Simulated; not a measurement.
Reaction (ligand exchange at the Si–N bond): `BN(C)[SiH2]Cl` + CH₃NH₂ → `CN[SiH2]Cl` + `BNC`

Program: an electronic-structure code. Geometries: PBE0-D4/def2-TZVP. ΔE: electronic, gas phase. CCSD(T)/CBS adds triple-zeta CCSD(T) − MP2 to the extrapolated MP2 energy (def2 sets, frozen cores). DFT in def2-TZVPP. HSE06 is defined as in plane-wave codes. One conformer a species, not always the lowest.

`BN(C)[SiH2]Cl`:

```xyz
12

B     1.638   -0.178    0.188
N     0.275    0.054   -0.026
C    -0.210    0.819   -1.171
Si   -0.920   -0.569    1.069
Cl   -2.121   -1.928    0.098
H     2.438    0.285   -0.574
H     1.977   -0.829    1.133
H     0.637    1.202   -1.739
H    -0.824    1.665   -0.846
H    -0.819    0.194   -1.830
H    -1.817    0.528    1.499
H    -0.254   -1.243    2.198
```

CH₃NH₂:

```xyz
7

C     0.253   -0.335    0.382
N    -0.088    0.581   -0.692
H    -0.600   -0.743    0.943
H     0.909    0.170    1.095
H     0.817   -1.178   -0.026
H    -0.602    1.376   -0.333
H    -0.688    0.129   -1.370
```

`CN[SiH2]Cl`:

Z-matrix (Å, degrees):
```
C
N 1 1.450
H 1 1.096 2 113.1
H 1 1.093 2 110.8 3 -122.0
H 1 1.093 2 109.4 3 119.9
Si 2 1.697 1 123.8 3 -88.7
H 2 1.008 1 113.6 3 65.8
Cl 6 2.075 2 114.8 1 68.9
H 6 1.479 2 108.8 1 -48.4
H 6 1.479 2 108.1 1 -172.4
```

`BNC`:

Cartesian coordinates in Å:
```
B 0.965 -0.891 -0.508
N 0.170 0.238 -0.436
C -0.801 0.552 0.586
H 0.870 -1.722 0.350
H 1.726 -1.003 -1.426
H 0.247 0.941 -1.156
H -0.818 -0.254 1.318
H -0.552 1.483 1.105
H -1.807 0.656 0.166
```

(1) Is it downhill or uphill in electronic energy at CCSD(T)/CBS, and by how much? (Estimate.)

(2) What do these levels give: revPBE-D4, HSE06-D4, ωB97X-V, PBE-QIDH, BLYP, PBE0, r2SCANh, HSE06, MP2/def2-SVP, MP2/def2-TZVPP, CCSD/def2-TZVPP, HF/def2-QZVPP? (Estimate.)

Largest T1 diagnostic among the species: 0.012.

Answers

(1) The program gave: Downhill: ΔE = -4.2 kcal/mol.

(2) The program gave: revPBE-D4 -4.9, HSE06-D4 -5.3, ωB97X-V -4.9, PBE-QIDH -4.8, BLYP -6.9, PBE0 -5.9, r2SCANh -5.5, HSE06 -5.9, MP2/def2-SVP -5.1, MP2/def2-TZVPP -3.9, CCSD/def2-TZVPP -4.4, HF/def2-QZVPP -5.6 kcal/mol.

In def2-TZVPP, CCSD(T) changes the Hartree–Fock value by +1.5 kcal/mol (the triples alone add +0.3 kcal/mol) and MP2 changes it by +1.7 kcal/mol. At CCSD(T), def2-SVP lies −0.9 kcal/mol from the extrapolated value and def2-TZVPP +0.1 kcal/mol.

Wall times of runs on species here (7 to 12 atoms): revPBE-D4/def2-TZVPP single point (4 runs), 0.75 to 2.4 s each on 2 to 4 threads; CCSD(T)/def2-SVP single point (4 runs), 0.6 to 4.8 s each on 2 to 4 threads; HSE06-D4/def2-TZVPP single point, 4 s on 2 threads; wB97X-V/def2-TZVPP single point (4 runs), 2.5 to 9 s each on 2 to 4 threads; PBE0-D4/def2-TZVP relaxation (4 runs), 4.4 to 40 s each on 2 to 4 threads; PBE0-D4/def2-TZVP vibrational analysis (4 runs), 25 s to 3.1 min each on 2 to 4 threads. They ran on Arm Neoverse V2 or Intel Xeon Platinum 8259CL (where recorded). Some hosts were shared, so the times are rough. The program was a development build.
